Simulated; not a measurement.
Zr3+, 37 electrons, occupied as [Ar] 3d10 4s2 4p5.75 4d1 5s0.25 (fractional occupations, a model configuration). Method: scalar-relativistic Kohn-Sham, r2SCAN, spin-polarised, spherical densities, finite nucleus; open shells are filled with parallel spins first (spin-orbit coupling, left out, can overturn this in heavy ions); meta-GGA in the generalised Kohn-Sham scheme; Fermi nuclear charge, rms radius 4.2694 fm; computed with a radial shooting solver on a logarithmic mesh with Libxc functionals.

Normalised radial functions P(r) = r R(r), r in bohr:

r           4s up    4p up    5s up
0.003372   0.0865   0.0035   0.0371
0.003864   0.0965   0.0045   0.0414
0.004462   0.1079   0.0059   0.0463
0.005153   0.1201   0.0076   0.0516
0.005904   0.1324   0.0097   0.0568
0.006818   0.1459   0.0125   0.0626
0.007812   0.1589   0.0159   0.0682
0.009021   0.1725   0.0205   0.0740
0.01042    0.1854   0.0263   0.0796
0.01194    0.1964   0.0332   0.0843
0.01379    0.2058   0.0423   0.0883
0.01592    0.2118   0.0535   0.0909
0.01824    0.2132   0.0665   0.0915
0.02106    0.2085   0.0831   0.0895
0.02433    0.1961   0.1030   0.0841
0.02787    0.1756   0.1249   0.0753
0.03219    0.1432   0.1514   0.0614
0.03717    0.0990   0.1810   0.0423
0.04259    0.0459   0.2109   0.0195
0.04919   -0.0212   0.2433  -0.0093
0.0568    -0.0969   0.2740  -0.0418
0.06508   -0.1718   0.2984  -0.0740
0.07516   -0.2479   0.3150  -0.1066
0.0868    -0.3110   0.3172  -0.1336
0.09945   -0.3487   0.3008  -0.1495
0.1148    -0.3540   0.2589  -0.1513
0.1316    -0.3176   0.1929  -0.1351
0.152     -0.2300   0.0945  -0.0968
0.1755    -0.0940  -0.0292  -0.0377
0.2011     0.0680  -0.1604   0.0324
0.2322     0.2531  -0.2993   0.1118
0.2682     0.4201  -0.4169   0.1823
0.3072     0.5278  -0.4872   0.2257
0.3548     0.5567  -0.4976   0.2328
0.4098     0.4772  -0.4279   0.1911
0.4695     0.3009  -0.2863   0.1070
0.5422     0.0280  -0.0681  -0.0181
0.6262    -0.2927   0.1951  -0.1581
0.7174    -0.5929   0.4545  -0.2784
0.8285    -0.8556   0.7022  -0.3629
0.9568    -1.0169   0.8839  -0.3765
1.096     -1.0571   0.9720  -0.3124
1.266     -0.9854   0.9685  -0.1652
1.462     -0.8258   0.8760   0.0416
1.675     -0.6345   0.7310   0.2575
1.935     -0.4317   0.5500   0.4664
2.216     -0.2691   0.3829   0.6130
2.56      -0.1437   0.2344   0.6899
2.956     -0.0664   0.1270   0.6764
3.387     -0.0277   0.0628   0.5902
3.911     -0.0092   0.0257   0.4506
4.517     -0.0025   0.0088   0.3002
5.175     -0.0006   0.0026   0.1785
5.977     -0.0001   0.0006   0.0879
6.902     0.0000   0.0001   0.0361
7.908     0.0000   0.0000   0.0130
9.133     0.0000   0.0000   0.0035

4s up: eigenvalue -85.184 eV, 3 radial nodes at r = 0.0471, 0.190, 0.549 bohr, <r> = 1.20 bohr, 90 % of the charge inside 1.75 bohr. 4p up: eigenvalue -62.049 eV, 2 radial nodes at r = 0.170, 0.564 bohr, <r> = 1.34 bohr, 90 % of the charge inside 1.97 bohr. 5s up: eigenvalue -24.633 eV, 4 radial nodes at r = 0.0471, 0.189, 0.532, 1.42 bohr, <r> = 2.91 bohr, 90 % of the charge inside 4.14 bohr.

Cost: the run behind this needed 0.18 s of wall time on one thread (processor not recorded).
